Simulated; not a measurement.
Excited configurations of Pa II: one electron is placed in a higher orbital outside [Rn] 5f2 6d1. The ground configuration is [Rn] 5f2 7s2. Calculated with a radial shooting solver on a logarithmic mesh with Libxc functionals: Dirac Kohn-Sham, PBE, spin-unpolarised, spherical densities, point nucleus; open shells are shared between the two j in proportion to 2j + 1. Excitation = E - E(ground); binding = E(ion) - E, where the ion is the core of charge +2; n* = 2/sqrt(2 binding) in atomic units, and the quantum defect is n - n*. Eigenvalue and <r> are those of j = l + 1/2.

| outer orbital | excitation (eV) | binding (eV) | n* | quantum defect | eigenvalue (eV) | <r> (bohr) |
|---|---|---|---|---|---|---|
| 6f | 9.493 | 3.545 | 3.918 | 2.082 | -2.488 | 8.661 |
| 7s | 1.214 | 11.823 | 2.145 | 4.855 | -9.123 | 3.836 |
| 7p | 4.999 | 8.038 | 2.602 | 4.398 | -5.733 | 5.183 |
| 7d | 8.426 | 4.612 | 3.435 | 3.565 | -3.430 | 7.886 |
| 7f | 10.635 | 2.403 | 4.759 | 2.241 | -1.803 | 14.76 |

The Delta-SCF ionisation energy is 13.038 eV (NIST Atomic Spectra Database: 11.9 eV, semi-empirical). Self-interaction in the functional shifts the binding energies and quantum defects, so they are the method's values and not measured ones. Spin polarisation and multiplet splitting are left out, so open shells lie too high by an amount that depends on their filling. Sharing an open shell by 2j + 1 raises it above the true ground level by a part of the spin-orbit splitting, which enters the differences from NIST.

Beside tabulated values, note that spin-unpolarised runs miss the spin-polarisation part of the exchange energy of open shells.

Time and hardware: 7 timed runs behind this needed 0.22 to 0.27 s of wall time each (median 0.26 s), on one thread (processor not recorded).
